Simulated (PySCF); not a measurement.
# How methods differ on the ionisation energy of Rf⁸¹⁺

Rf⁸¹⁺ [Ar] 3d5 [3d3/2^4 3d5/2^1, M_J = 5/2] → Rf⁸²⁺ [Ar] 3d4 [3d3/2^4, M_J = 0], as a difference of total energies. All numbers are calculated (PySCF 2.14, the two-component X2C-1e Hamiltonian, in an even-tempered Gaussian basis (14 s from 34 bohr⁻², ratio 2.8; 13 p from 44 bohr⁻², ratio 2.8; 8 d from 44 bohr⁻², ratio 2.8; 3 f from 140 bohr⁻², ratio 3)). Correlated levels: [Ne] frozen; the 68 highest virtual spinors dropped. "Screened" scales the spin-orbit matrix elements by Boettger's factors to mimic the two-electron term; Breit and QED terms are absent.

| method | ionisation energy (eV) |
| --- | --- |
| GHF (spin-free) | 11370.6 |
| GMP2 (spin-free) | 11370.6 |
| GHF (screened spin-orbit) | 11184.4 |
| GMP2 (screened spin-orbit) | 11184.3 |

Breit and QED terms and the two-electron picture change are absent.

The spin-free rows relax to the high-spin LS determinant and lack the spin-orbit shift.

The labels give the starting determinants; with spin-orbit coupling the two ends relaxed to ⟨J²⟩ = 8.75, ⟨L²⟩ = 7.58, ⟨S²⟩ = 2.74 and ⟨J²⟩ = 0.00, ⟨L²⟩ = 2.70, ⟨S²⟩ = 2.70.

For comparison: 11180 ± 160 eV (theoretical estimate listed by NIST; NIST Atomic Spectra Database, ionization energies).
